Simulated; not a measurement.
C22H23F9O4S2⁻, that is naphthyltetrahydrothiophenium nonaflate with one electron more. Charge -1, multiplicity 2. Geometry r2SCAN-D4/def2-SVP, that of the neutral singlet; atoms count from 1.

Cartesian coordinates in Å:
```
C 2.713 -6.158 2.347
C 2.311 -5.255 1.187
C 2.430 -3.772 1.526
C 2.019 -2.879 0.375
O 2.171 -1.526 0.796
C 1.655 -0.542 0.047
C 1.197 -0.715 -1.255
C 0.606 0.366 -1.932
C 0.491 1.606 -1.332
S -0.353 2.940 -2.164
C -1.910 2.245 -2.883
C -1.818 2.480 -4.383
C -0.369 2.242 -4.812
C 0.504 3.006 -3.819
C 0.990 1.845 -0.012
C 0.906 3.093 0.658
C 1.380 3.237 1.945
C 1.955 2.143 2.630
C 2.052 0.915 2.009
C 1.583 0.740 0.683
H 3.758 -5.978 2.648
H 2.079 -5.975 3.230
H 2.619 -7.222 2.082
H 1.271 -5.479 0.885
H 2.938 -5.482 0.304
H 3.468 -3.526 1.812
H 1.796 -3.525 2.395
H 0.962 -3.054 0.096
H 2.645 -3.067 -0.519
H 1.254 -1.685 -1.750
H 0.209 0.191 -2.934
H -2.742 2.752 -2.366
H -1.924 1.185 -2.588
H -2.116 3.517 -4.619
H -2.524 1.817 -4.907
H -0.133 1.166 -4.784
H -0.176 2.587 -5.841
H 0.555 4.079 -4.063
H 1.525 2.623 -3.690
H 0.416 3.933 0.164
H 1.285 4.203 2.448
H 2.310 2.269 3.656
H 2.480 0.054 2.526
O -1.805 2.643 -0.081
S -3.257 2.618 0.291
O -3.549 3.048 1.660
O -4.143 3.100 -0.790
C -3.606 0.774 0.319
F -4.773 0.547 0.942
F -3.720 0.337 -0.967
C -2.529 -0.139 0.956
F -1.464 -0.198 0.132
F -3.060 -1.390 1.030
C -2.033 0.223 2.376
F -1.214 1.281 2.320
F -3.085 0.495 3.165
C -1.243 -0.931 3.057
F -0.592 -0.445 4.113
F -2.056 -1.898 3.467
F -0.340 -1.459 2.216
```

Single mean-field runs in def2-SVP are fitted with def2-universal-jkfit. The highest occupied level of the charge -1 doublet lies above zero (up to 0.70 eV). By energy differences its removal costs 0.62 eV (vertical, to the charge 0 singlet, at PBE0-D4/def2-SVP); self-interaction error and the lack of diffuse functions both raise the level. In the doublet geometry the species has come apart into loosely held pieces.

Problem. Estimate the Mulliken populations of the heavy atoms from the PBE0/def2-SVP orbitals of the program.

Solution. 
```tsv
atom	charge (e)	spin (α − β)
C1	-0.06	0.00
C2	-0.13	0.00
C3	-0.06	0.00
C4	0.18	0.00
O5	-0.36	0.02
C6	0.18	0.33
C7	-0.12	-0.17
C8	-0.06	0.33
C9	-0.11	0.14
S10	0.11	0.08
C11	-0.11	0.06
C12	-0.07	0.00
C13	-0.07	0.00
C14	-0.09	0.04
C15	0.09	-0.03
C16	-0.05	0.10
C17	-0.02	0.03
C18	-0.03	0.03
C19	-0.06	0.12
C20	-0.05	-0.09
O44	-0.54	0.00
S45	0.93	0.00
O46	-0.50	0.00
O47	-0.53	0.00
C48	0.30	0.00
F49	-0.19	0.00
F50	-0.21	0.00
C51	0.32	0.00
F52	-0.16	0.00
F53	-0.22	0.00
C54	0.29	0.00
F55	-0.15	0.00
F56	-0.19	0.00
C57	0.56	0.00
F58	-0.17	0.00
F59	-0.17	0.00
F60	-0.16	0.00
```
Mulliken values and Mayer orders depend strongly on the basis.

Problem. Where does the spin sit?

Solution. Summed by element: C 0.92, O 0.03, S 0.08, H -0.03, F 0.00, of 1 unpaired in all. Largest on single atoms: C8 0.33, C6 0.33, C7 -0.17.

Problem. And the Mayer bond orders between bonded heavy atoms (over 0.3)?

Solution. C1–C2 1.10 (1.52 Å); C2–C3 1.06 (1.53 Å); C3–C4 1.07 (1.51 Å); C4–O5 0.96 (1.43 Å); O5–C6 1.09 (1.34 Å); C6–C7 1.34 (1.39 Å); C6–C20 1.18 (1.43 Å); C7–C8 1.33 (1.41 Å); C8–C9 1.24 (1.38 Å); C9–S10 1.03 (1.78 Å); C9–C15 1.24 (1.43 Å); S10–C11 0.84 (1.85 Å); S10–C14 0.85 (1.86 Å); C11–C12 1.04 (1.52 Å); C12–C13 1.05 (1.53 Å); C13–C14 1.04 (1.53 Å); C15–C16 1.33 (1.42 Å); C15–C20 1.31 (1.43 Å); C16–C17 1.43 (1.38 Å); C17–C18 1.34 (1.41 Å); C18–C19 1.37 (1.38 Å); C19–C20 1.33 (1.42 Å); O44–S45 1.49 (1.50 Å); S45–O46 1.64 (1.46 Å); S45–O47 1.54 (1.48 Å); S45–C48 0.78 (1.88 Å); C48–F49 1.07 (1.34 Å); C48–F50 1.02 (1.36 Å); C48–C51 0.90 (1.55 Å); C51–F52 1.09 (1.35 Å); C51–F53 1.03 (1.36 Å); C51–C54 0.87 (1.55 Å); C54–F55 1.10 (1.34 Å); C54–F56 1.06 (1.34 Å); C54–C57 0.90 (1.56 Å); C57–F58 1.14 (1.33 Å); C57–F59 1.13 (1.33 Å); C57–F60 1.10 (1.34 Å).
